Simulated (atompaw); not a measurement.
**Cutoff test, Au, PAW (atompaw)**

gold (Au), PAW, made with atompaw 4.2.0.5 (PBE, scalar-relativistic). Core [Xe] 4f14, reference 5d10 6s1 6p0. Waves: 6s (bound): rc 2.80 bohr; 6s channel at 0.2 Ry: rc 2.80 bohr; 6p (bound, empty): rc 3.00 bohr; 6p channel at 4.95 Ry: rc 3.00 bohr; 5d (bound): rc 1.85 bohr; 5d channel at 3.5 Ry: rc 3.00 bohr. Local part: troulliermartins scheme with l = 3 at 0 Ry, radius 2.95 bohr. Core correction: smooth core density matched at 2.35 bohr. Augmentation charge: sinc compensation charge, radius 2.50 bohr; PAW radius 3.00 bohr; waves and projectors: custom rrkj gramschmidtortho.

The pseudo-atom Hamiltonian at the reference potential is diagonalised in spherical Bessel functions j_l(qr) that vanish at 20 bohr, with q² up to the cutoff. All-electron valence levels (Ry): 6s -0.4235, 6p -0.0566, 5d -0.5055.

Task: How do the lowest levels (Ry) of each channel move with the cutoff, and are there ghosts?

Result:

```json
{"cutoff (Ry)": "8", "s #1": "-0.4235", "p #1": "-0.0565", "p #2": "0.0579", "d #1": "0.0669", "f #1": "0.1145", "f #2": "0.2429", "Σ f·Δε (mRy)": "5724.1"}
{"cutoff (Ry)": "12", "s #1": "-0.4235", "p #1": "-0.0565", "p #2": "0.0578", "d #1": "0.0652", "f #1": "0.1145", "f #2": "0.2429", "Σ f·Δε (mRy)": "5706.6"}
{"cutoff (Ry)": "18", "s #1": "-0.4235", "p #1": "-0.0565", "p #2": "0.0578", "d #1": "-0.4175", "f #1": "0.1145", "f #2": "0.2429", "Σ f·Δε (mRy)": "880.3"}
{"cutoff (Ry)": "25", "s #1": "-0.4235", "p #1": "-0.0565", "p #2": "0.0578", "d #1": "-0.4954", "f #1": "0.1145", "f #2": "0.2429", "Σ f·Δε (mRy)": "100.9"}
{"cutoff (Ry)": "30", "s #1": "-0.4235", "p #1": "-0.0565", "p #2": "0.0578", "d #1": "-0.5042", "f #1": "0.1145", "f #2": "0.2429", "Σ f·Δε (mRy)": "13.1"}
{"cutoff (Ry)": "40", "s #1": "-0.4235", "p #1": "-0.0565", "p #2": "0.0578", "d #1": "-0.5050", "f #1": "0.1145", "f #2": "0.2429", "Σ f·Δε (mRy)": "5.0"}
{"cutoff (Ry)": "50", "s #1": "-0.4235", "p #1": "-0.0565", "p #2": "0.0578", "d #1": "-0.5054", "f #1": "0.1145", "f #2": "0.2429", "Σ f·Δε (mRy)": "1.0"}
{"cutoff (Ry)": "60", "s #1": "-0.4235", "p #1": "-0.0565", "p #2": "0.0578", "d #1": "-0.5054", "f #1": "0.1145", "f #2": "0.2429", "Σ f·Δε (mRy)": "0.6"}
{"cutoff (Ry)": "400", "s #1": "-0.4235", "p #1": "-0.0565", "p #2": "0.0578", "d #1": "-0.5055", "f #1": "0.1145", "f #2": "0.2429", "Σ f·Δε (mRy)": "0.0"}
```

Result: no extra level below or beside the all-electron valence levels (s, p, d, f tested); 10 mRy is reached at 35 Ry and 1 mRy at 50 Ry.

The atompaw run behind this needed 9.5 s (wall time) on one thread (processor not recorded).
